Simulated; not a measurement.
One change: `BOC(O)[SiH3]` becomes `BOC[SiH3]`.

PBE0-D4/def2-TZVP geometries, multiplicity 1. Each molecule was computed in one conformer, which needn't be the lowest.

```tsv
property	`BOC(O)[SiH3]`
size of the dipole moment (PBE/def2-TZVPP) / D	1.49
ideal-gas entropy at 298 K and 1 bar (rigid rotor, harmonic PBE0-D4/def2-TZVP) / J/(mol·K)	348
HOMO–LUMO gap (ωB97M-V/def2-TZVPP) / eV	11.90
size of the dipole moment (ωB97M-V/def2-TZVPP) / D	1.58
zero-point energy (PBE0-D4/def2-TZVP) / kJ/mol	218.4
HOMO energy (PBE0/def2-TZVPP) / eV	-8.39
```

Q: Give the same properties after the change, and the shifts. (Estimate.)

A: The calculation gave: 
| property | `BOC[SiH3]` | shift |
| --- | --- | --- |
| size of the dipole moment (PBE/def2-TZVPP) / D | 1.49 | 0.00 |
| ideal-gas entropy at 298 K and 1 bar (rigid rotor, harmonic PBE0-D4/def2-TZVP) / J/(mol·K) | 323 | -25 |
| HOMO–LUMO gap (ωB97M-V/def2-TZVPP) / eV | 12.19 | 0.29 |
| size of the dipole moment (ωB97M-V/def2-TZVPP) / D | 1.49 | -0.09 |
| zero-point energy (PBE0-D4/def2-TZVP) / kJ/mol | 206.1 | -12.3 |
| HOMO energy (PBE0/def2-TZVPP) / eV | -8.53 | -0.14 |

With PBE0 the HOMO falls by 0.14 eV and the LUMO rises by 0.18 eV, so the gap widens by about 0.32 eV. PBE moves the HOMO by -0.24 eV and ωB97M-V by -0.09 eV. The zero-point energy changes by -12.3 kJ/mol with -3 modes. Dipoles are sizes alone; their direction can turn.

Positive LUMOs are unbound, so they and the gaps depend on the basis.

Wall times of runs on species here (11 to 12 atoms): PBE0-D4/def2-TZVPP single point (2 runs), 2.9 to 3.6 s each; B97M-V/def2-TZVPP single point (2 runs), 10 to 13 s each; wB97M-V/def2-TZVPP single point (2 runs), 12 to 14 s each; PBE0-D4/def2-TZVP relaxation (2 runs), 28 to 38 s each; PBE0-D4/def2-TZVP vibrational analysis (2 runs), 2.7 to 2.8 min each. They ran on 2 to 4 threads of Arm Neoverse V1. The hosts were shared, and the program was a development build.
